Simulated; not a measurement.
Reaction (redistribution): `CO[Si](F)(Cl)SC` + `[OH][Ge][SH]` → `CO[Si](F)(S)Cl` + `C[S][Ge][OH]`

Program: an electronic-structure code. Geometries: PBE0-D4/def2-TZVP. ΔE: electronic, gas phase. CBS: MP2 limit from def2 TZ/QZ plus the TZ coupled-cluster correction, frozen cores. Functionals use def2-TZVPP. For Ge outer-core shells are correlated without core-valence functions, which leaves a few kJ/mol of doubt a bond. Scalar relativity is left out up to krypton. One conformer a species, not always the lowest.

`CO[Si](F)(Cl)SC`:

Z-matrix (Å, degrees):
```
C
O 1 1.417
H 1 1.094 2 111.3
H 1 1.093 2 110.7 3 121.5
H 1 1.090 2 107.6 3 -119.4
Si 2 1.611 1 126.2 3 -53.4
Cl 6 2.031 2 107.6 1 -174.1
F 6 1.592 2 111.1 1 -58.8
S 6 2.098 2 110.2 1 62.1
C 9 1.819 6 99.4 2 -173.0
H 10 1.089 9 110.7 6 -62.7
H 10 1.089 9 106.3 6 178.9
H 10 1.088 9 110.9 6 60.2
```

`[OH][Ge][SH]`:

Z-matrix (Å, degrees):
```
O
Ge 1 1.782
H 1 0.961 2 117.4
S 2 2.260 1 97.9 3 0.0
H 4 1.343 2 93.6 1 -180.0
```

`CO[Si](F)(S)Cl`:

Z-matrix (Å, degrees):
```
C
O 1 1.416
H 1 1.090 2 107.6
H 1 1.093 2 110.7 3 -119.2
H 1 1.094 2 111.2 3 119.4
Si 2 1.609 1 126.4 3 -174.9
S 6 2.109 2 109.4 1 66.4
F 6 1.578 2 106.1 1 -172.7
Cl 6 2.039 2 112.1 1 -56.7
H 7 1.343 6 93.7 2 -160.3
```

`C[S][Ge][OH]`:

```xyz
8

C     0.481    1.502   -0.060
S    -0.759    0.186   -0.199
Ge    0.495   -1.599    0.300
O    -0.763   -2.857    0.150
H     0.566    2.016   -1.017
H     0.166    2.212    0.703
H     1.457    1.097    0.214
H    -1.644   -2.557   -0.091
```

```tsv
level	ΔE (kcal/mol)
PBE-D4	0.1
MP2/CBS(def2)	-0.3
```

(1) What does CCSD(T)/CBS give? (Estimate.)

Largest T1 diagnostic among the species: 0.015.

Answers

(1) The program gave: -0.1 kcal/mol. The listed levels differ from it by 0.2, -0.2 kcal/mol.

In def2-TZVPP, CCSD(T) changes the Hartree–Fock value by −0.8 kcal/mol (the triples alone add −0.2 kcal/mol) and MP2 changes it by −1.1 kcal/mol.

CCSD(T)/CBS has its own doubt, a few kJ/mol and more with outer-core shells, so smaller differences from it don't rank the levels.

Wall times of runs on species here (5 to 13 atoms): PBE-D4/def2-TZVPP single point (4 runs), 1.8 to 4.2 s each on 2 threads, plus one NVIDIA H100 GPU for 2 of the runs; PBE0-D4/def2-TZVPP single point (4 runs), 1.7 to 7.5 s each on 2 threads, plus one NVIDIA H100 GPU for 2 of the runs; PBE0-D4/def2-TZVP relaxation (4 runs), 20 to 65 s each on 2 threads, plus one NVIDIA H100 GPU for 3 of the runs; PBE0-D4/def2-TZVP vibrational analysis, 52 s on 2 threads. The processor was AMD EPYC 7R13 (where recorded). Some hosts and some GPUs were shared with other jobs. The program was a development build.
